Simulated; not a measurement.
Results of a calculation; reference values are marked as such.
All-electron atom: La2+ in [Kr] 4d10 5s2 5p5.75 5d1 6d0.25 (fractional occupations, a model configuration).

Level of theory: non-relativistic Kohn-Sham, BLYP, spin-polarised, spherical densities, point nucleus; open shells are filled with parallel spins first (spin-orbit coupling, left out, can overturn this in heavy ions); relativity is left out, which matters for an element this heavy (a radial shooting solver on a logarithmic mesh with Libxc functionals).

Energy parts (eV):
| part | energy |
|---|---|
| total | -223763.00 |
| kinetic | 223697.76 |
| electron-nucleus | -528796.29 |
| Hartree | 86691.19 |
| exchange-correlation | -5355.65 |

Orbitals (lengths in bohr, moments of r in powers of bohr; <r^-3> diverges for s and p1/2):
| orbital | occ. | eigenvalue (eV) | <r^-3> |
|---|---|---|---|
| 1s up | 1 | -36943.84 | - |
| 1s down | 1 | -36943.83 | - |
| 2s up | 1 | -5729.226 | - |
| 2s down | 1 | -5729.176 | - |
| 2p up | 3 | -5413.854 | 6179 |
| 2p down | 3 | -5413.810 | 6179 |
| 3s up | 1 | -1236.006 | - |
| 3s down | 1 | -1235.973 | - |
| 3p up | 3 | -1100.350 | 1198 |
| 3p down | 3 | -1100.314 | 1198 |
| 3d up | 5 | -847.6144 | 198.8 |
| 3d down | 5 | -847.5674 | 198.8 |
| 4s up | 1 | -259.6541 | - |
| 4s down | 1 | -259.5701 | - |
| 4p up | 3 | -209.5080 | 255.5 |
| 4p down | 3 | -209.4246 | 255.4 |
| 4d up | 5 | -121.8526 | 34.92 |
| 4d down | 5 | -121.7593 | 34.92 |
| 5s up | 1 | -49.9697 | - |
| 5s down | 1 | -49.3486 | - |
| 5p up | 3 | -36.2248 | 38.81 |
| 5p down | 2.75 | -35.5278 | 39.25 |
| 5d up | 1 | -16.6175 | 3.146 |
| 5d down | 0 | -15.9368 | 3.085 |
| 6s up | 0 | -13.9906 | - |
| 6s down | 0 | -13.6998 | - |
| 6p up | 0 | -10.7552 | 6.318 |
| 6d up | 0.25 | -6.4931 | 0.5600 |

The highest occupied level is 6d up at -6.493 eV. The configuration is held as typed, so some empty levels lie below it. Spin moment in Bohr magnetons: 1.5. The electron density at the nucleus is 1.312e+05 e/bohr^3. The spin density at the nucleus is -0.5850 e/bohr^3 (1s -0.0296, 2s -0.0331, 3s -0.0147, 4s 0.0917, 5s -0.5993).

Run time: the run behind this needed 0.3 s of wall time on one thread (processor not recorded).
